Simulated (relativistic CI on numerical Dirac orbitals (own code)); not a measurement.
**Sensitivity of the levels of Cn⁹⁴⁺ to α and to the nuclear radius**

These numbers are calculated, not measured: Dirac-Coulomb-Breit CI, orbitals from a KLI potential per configuration, derivatives by finite differences, unscaled Slater integrals, QED left out (own radial code, finite nucleus).

CI space (outside the closed core [Ne]): 3s²3p⁶, 3s²3p⁵3d, 3s3p⁶3d, 3s²3p⁵4s, 3p⁶3d², 3p⁵3d³, 3p⁵3d²4s. Double excitations out of closed p, d and f shells are left out; levels of such configurations are missing from the list, as are those of other unlisted configurations, and high levels can miss mixing partners.

With x = (α/α₀)² − 1 an excitation energy changes as ω = ω₀ + qx; K = 2q/ω₀ is the relative enhancement. Terms are leading LS components, so labels can repeat. The field-shift factor is F = δν/δ⟨r²⟩ for the transition from the lowest level.

Lowest level 3s²3p⁶ ¹S0.

| Level | ω₀ (cm⁻¹) | q (cm⁻¹) | K | F (GHz/fm²) |
| --- | --- | --- | --- | --- |
| 3s²3p⁵3d ³P°0 | 3370156 | 460600 | 0.273 | 874 |
| 3s²3p⁵3d ³P°1 | 3543631 | 462100 | 0.261 | 886 |
| 3s²3p⁵3d ³F°3 | 3549090 | 422700 | 0.238 | 878 |
| 3s²3p⁵3d ³D°2 | 3620823 | 448800 | 0.248 | 885 |
| 3s²3p⁵3d ³F°4 | 7705189 | 4.903e+06 | 1.27 | 2060 |
| 3s²3p⁵3d ¹D°2 | 7793072 | 4.929e+06 | 1.26 | 2070 |
| 3s²3p⁵3d ³D°3 | 7939139 | 4.933e+06 | 1.24 | 2080 |
| 3s²3p⁵3d ¹P°1 | 8340060 | 4.977e+06 | 1.19 | 2060 |
| 3s²3p⁵3d ³F°2 | 27091209 | 4.237e+07 | 3.13 | -77900 |
| 3s²3p⁵3d ³D°1 | 27642212 | 4.258e+07 | 3.08 | -78200 |
| 3s3p⁶3d ³D1 | 30675762 | 4.272e+07 | 2.79 | -355000 |
| 3s3p⁶3d ³D2 | 30784145 | 4.275e+07 | 2.78 | -355000 |
| 3s²3p⁵3d ³P°2 | 31392897 | 4.694e+07 | 2.99 | -76800 |
| 3s²3p⁵3d ³F°3 | 31456368 | 4.694e+07 | 2.98 | -76800 |
| 3s3p⁶3d ³D3 | 34925980 | 4.721e+07 | 2.7 | -353000 |
| 3s3p⁶3d ¹D2 | 35140963 | 4.731e+07 | 2.69 | -354000 |
| 3s²3p⁵4s ³P°2 | 46059442 | -1.403e+07 | -0.609 | 143000 |
| 3s²3p⁵4s ¹P°1 | 46121155 | -1.399e+07 | -0.607 | 142000 |
| 3p⁶3d² ³F2 | 61595161 | 8.552e+07 | 2.78 | -710000 |
| 3p⁶3d² ³P0 | 61962858 | 8.558e+07 | 2.76 | -710000 |
| 3p⁵3d³ ³D°2 | 65012536 | 8.595e+07 | 2.64 | -708000 |
| 3p⁵3d³ ³P°1 | 65125247 | 8.598e+07 | 2.64 | -708000 |
| 3p⁵3d³ ³F°3 | 65138487 | 8.593e+07 | 2.64 | -708000 |

At this charge energies of transitions that change n are usually good to better than 1 %, and those within a shell (Δn = 0) to a few per cent.
